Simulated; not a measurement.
Program: an electronic-structure code. Geometries: PBE0-D4/def2-TZVP. ΔE: electronic, gas phase. CBS: MP2 limit from def2 TZ/QZ plus the TZ coupled-cluster correction, frozen cores. This one scheme is used for every species. Functionals use def2-TZVPP. HSE06 is defined as in plane-wave codes. For Ga outer-core shells are correlated without core-valence functions, which leaves a few kJ/mol of doubt a bond. Scalar relativity is left out up to krypton.

Reaction (formal exchange of groups at a Ga–B bond): `[GaH2][B]1B[SiH2]1` + `CC=O` → `C[C](=O)[GaH2]` + `B1B[SiH2]1`

Task: Is it downhill or uphill in electronic energy at CCSD(T)/CBS, and by how much? (Best estimate.)

Result: The calculation gave: Uphill: ΔE = +14.3 kcal/mol.

Task: What do these levels give: LDA (SPW92), CAM-B3LYP-D4, ωB97X-V, PBE, r2SCANh, r2SCAN0, HSE06, BHLYP, LC-ωPBE, CCSD/def2-TZVPP, SCS-MP2/def2-QZVPP, CCSD/CBS(def2)? (Estimate.)

Result: The calculation gave: LDA (SPW92) 11.2, CAM-B3LYP-D4 12.8, ωB97X-V 13.8, PBE 12.1, r2SCANh 13.7, r2SCAN0 14.7, HSE06 14.4, BHLYP 14.5, LC-ωPBE 14.4, CCSD/def2-TZVPP 15.5, SCS-MP2/def2-QZVPP 15.1, CCSD/CBS(def2) 14.7 kcal/mol.

Task: What do rigid-rotor, harmonic-oscillator terms from PBE0-D4/def2-TZVP frequencies (298.15 K, 1 bar) make of the CCSD(T)/CBS value? (Best estimate.)

Result: The calculation gave: ΔZPE = -2.0 kcal/mol, ΔH = +12.4 kcal/mol, ΔS = 0 J/(mol·K), ΔG = +12.5 kcal/mol.

Largest T1 diagnostic among the species: 0.017.

In def2-TZVPP, CCSD(T) changes the Hartree–Fock value by −1.8 kcal/mol (the triples alone add −0.4 kcal/mol) and MP2 changes it by −0.8 kcal/mol. From r2SCAN to r2SCAN0 (25 % exact exchange), in def2-TZVPP and without D4, ΔE moves by +1.7 kcal/mol. Leaving LDA and LC-ωPBE aside and taking each functional with its dispersion term where it has one, the values, not all of them listed here, spread over 5.1 kcal/mol, from BLYP-D4 to PBE-QIDH. LDA lies −0.9 kcal/mol from PBE without D4.

Wall-clock times of runs on species here (7 to 9 atoms): BLYP-D4/def2-TZVPP single point (4 runs), 0.65 to 3.9 s each; PBE0-D4/def2-TZVPP single point (4 runs), 0.75 to 7 s each; B3LYP-D4/def2-TZVPP single point (4 runs), 1 to 9 s each; wB97X-V/def2-TZVPP single point (4 runs), 2 to 16 s each; PBE0-D4/def2-TZVP relaxation (4 runs), 7.5 s to 1.9 min each; PBE0-D4/def2-TZVP vibrational analysis (4 runs), 21 s to 3.6 min each. They ran on 2 to 4 threads of Arm Neoverse V1 or Arm Neoverse V2. The hosts were shared with other jobs. The program was a development build.
